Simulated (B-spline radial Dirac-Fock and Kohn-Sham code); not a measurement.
## Neutral curium: differential elastic cross section for electrons at 423 eV

Method: relativistic (Dirac) partial waves in the static field of the Dirac-Fock atom with Furness-McCarthy exchange, without polarisation or absorption potentials. Computed with a radial atomic solver.

| θ (°) | dσ/dΩ (a₀²/sr) | Sherman function |
| --- | --- | --- |
| 5 | 117 | -0.002 |
| 10 | 29.4 | -0.002 |
| 15 | 10.3 | 0.011 |
| 20 | 6.34 | 0.033 |
| 25 | 4.53 | 0.046 |
| 30 | 2.76 | 0.051 |
| 35 | 1.20 | 0.036 |
| 40 | 0.324 | -0.114 |
| 45 | 0.246 | -0.293 |
| 50 | 0.673 | -0.086 |
| 55 | 1.15 | -0.008 |
| 60 | 1.33 | 0.034 |
| 65 | 1.13 | 0.075 |
| 70 | 0.687 | 0.133 |
| 75 | 0.253 | 0.255 |
| 80 | 0.0262 | 0.565 |
| 85 | 0.0631 | -0.664 |
| 90 | 0.272 | -0.329 |
| 95 | 0.489 | -0.239 |
| 100 | 0.579 | -0.208 |
| 105 | 0.498 | -0.206 |
| 110 | 0.307 | -0.232 |
| 115 | 0.117 | -0.301 |
| 120 | 0.0213 | -0.136 |
| 125 | 0.0416 | 0.504 |
| 130 | 0.127 | 0.267 |
| 135 | 0.192 | 0.186 |
| 140 | 0.178 | 0.163 |
| 145 | 0.0950 | 0.174 |
| 150 | 0.0186 | 0.102 |
| 155 | 0.0530 | -0.217 |
| 160 | 0.267 | -0.078 |
| 165 | 0.647 | -0.037 |
| 170 | 1.09 | -0.019 |
| 175 | 1.45 | -0.008 |

The total elastic cross section is 18.8 a₀², the first transport cross section 4.37 a₀² and the second, weighted with (3/2) sin²θ, 6.28 a₀². The mean deflection is ⟨1 − cos θ⟩ = 0.233, and 9.2 % of the collisions scatter beyond 90°.

On this grid of angles the cross section has minima near 45°, 80°, 120°, 150°, from interference among the few low partial waves with large phase shifts.

Phase shifts modulo π (rad) for κ = −1 to −5: 0.990, -1.442, -0.721, -0.263, 0.094.
